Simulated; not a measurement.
Reaction (ligand exchange at the Hf–C bond): `C#[C][Hf]([F])([F])[F]` + dimethylamine → `C[N](C)[Hf]([F])([F])[F]` + acetylene

Program: an electronic-structure code. Geometries: PBE0-D4/def2-TZVP. ΔE: electronic, gas phase. CCSD(T)/CBS adds triple-zeta CCSD(T) − MP2 to the extrapolated MP2 energy (def2 sets, frozen cores). This one scheme is used for every species. Functionals use def2-TZVPP. B3LYP here is the variant with VWN-RPA as its local correlation; programs differ in this. def2 core potentials past Kr. For Hf outer-core shells are correlated without core-valence functions, which leaves a few kJ/mol of doubt a bond. One conformer a species, not always the lowest.

Is it downhill or uphill in electronic energy at CCSD(T)/CBS, and by how much? (Best estimate.)

The program gave: Downhill: ΔE = -0.40 eV.

What do these levels give: PBE-D4, B3LYP-D4, r2SCAN0-D4, B2PLYP, PBE-QIDH, revPBE, BHLYP, LC-ωPBE, MP2/def2-SVP, SCS-MP2/def2-TZVPP, CCSD(T)/def2-TZVPP, HF/CBS(def2)? (Best estimate.)

Computed: PBE-D4 -0.37, B3LYP-D4 -0.39, r2SCAN0-D4 -0.36, B2PLYP -0.36, PBE-QIDH -0.36, revPBE -0.27, BHLYP -0.32, LC-ωPBE -0.37, MP2/def2-SVP -0.54, SCS-MP2/def2-TZVPP -0.39, CCSD(T)/def2-TZVPP -0.39, HF/CBS(def2) -0.21 eV.

Largest T1 diagnostic among the species: 0.016.

At CCSD(T), def2-SVP lies −0.11 eV from the extrapolated value and def2-TZVPP +0.01 eV. Leaving LDA and LC-ωPBE aside and taking each functional with its dispersion term where it has one, the values, not all of them listed here, spread over 0.12 eV, from CAM-B3LYP-D4 to B97M-V. LDA lies −0.14 eV from PBE without D4. In def2-TZVPP, CCSD(T) changes the Hartree–Fock value by −0.18 eV (the triples alone add −0.01 eV) and MP2 changes it by −0.22 eV.

Wall times of runs on species here (4 to 13 atoms): PBE-D4/def2-TZVPP single point (4 runs), 0.4 to 3.7 s each on 2 to 4 threads, plus one NVIDIA H100 GPU for one of the runs; PBE0-D4/def2-TZVP vibrational analysis (4 runs), 6 s to 3.4 min each on 2 to 4 threads, plus one NVIDIA H100 GPU for one of the runs. They ran on AMD EPYC 7R13 or Arm Neoverse V1 (where recorded). Some hosts and some GPUs were shared, and the program was a development build.
